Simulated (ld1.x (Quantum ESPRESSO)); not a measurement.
# Scattering properties, ultrasoft potential for Fm (Z = 100)

ld1.x (Quantum ESPRESSO) 7.5 input, shortened:

```
&input
   title='Fm', zed=100., rel=1, dft='PZ', iswitch=3,
   config='[Rn] 5f12 6d0 7s2 7p0'
 /
 &inputp
   pseudotype=3, tm=.true., lloc=-1, rcloc=1.30,
   nlcc=.false.,
   which_augfun='PSQ', rmatch_augfun_nc=.true.
 /
8
6S  1  0   2.00   0.00  1.70  1.80  0.0
7S  2  0   2.00   0.00  1.70  1.80  0.0
6P  2  1   6.00   0.00  2.10  2.45  0.0
7P  3  1   0.00   0.00  2.10  2.45  0.0
6D  3  2   0.00   0.00  2.20  2.40  0.0
6D  3  2   0.00   3.80  2.20  2.40  0.0
5F  4  3  12.00   0.00  0.85  0.95  0.0
5F  4  3   0.00   1.65  0.85  0.95  0.0
 &test
   configts(1)='5f12 6s2 6p6 6d0 7s2 7p0'
 /
```

The phase is arctan(r·u′/u) with u = r·R(r), unwrapped; energies in Ry, scanned from -6 to 5 Ry. A pole is an energy at which the radial function vanishes at the test radius. The pseudo phase is shifted by a multiple of π to meet the all-electron one at the reference energy, and phase errors are pseudo minus all-electron; the curves can meet again beyond the range given. Levels narrower than the energy grid can be missing from the lists of poles.

```tsv
channel	radius (bohr)	reference energy (Ry)	poles, all-electron	poles, pseudo	unbroken range about the reference energy with phases within 0.05 rad	phase error 1 Ry above the reference energy (rad)
s	2.65	-0.31	-4.37, 3.35	-4.37, 3.30	the whole range	-0.001
p	2.65	-0.07	-1.51	-1.04	-0.6 to 0.6	+0.113
d	2.65	-0.05	1.48	1.48	the whole range	+0.000
f	2.65	-0.38	-0.29	-0.29	the whole range	+0.000
```

Note: ghost state, extra bound levels that the all-electron valence spectrum of the same l lacks: s at -347.8 eV (p not tested). A true bound ghost makes a file unfit for plane-wave use. Its overlap operator is not positive definite in a basis up to 400 Ry (lowest eigenvalue p -0.21), so the file is unfit for use: the generalised eigenproblem breaks down once the basis is large enough, and its test numbers describe a broken file.

Phases in the s channel:

```tsv
E (Ry)	all-electron	pseudo
-6.00	1.391	1.391
-5.48	1.374	1.374
-4.96	1.335	1.335
-4.44	-1.348	-1.346
-3.92	-1.738	-1.738
-3.40	-1.777	-1.777
-2.88	-1.809	-1.809
-2.36	-1.847	-1.847
-1.84	-1.899	-1.899
-1.32	-1.980	-1.980
-0.80	-2.130	-2.130
-0.28	-2.483	-2.483
0.24	-3.365	-3.366
0.76	-4.128	-4.129
1.28	-4.417	-4.418
1.80	-4.548	-4.550
2.32	-4.624	-4.626
2.84	-4.675	-4.677
3.36	-4.713	-4.717
3.88	-4.746	-4.751
4.40	-4.777	-4.784
4.92	-4.809	-4.820
```

The calculation behind this took 1.5 s of wall time on one thread (processor not recorded).
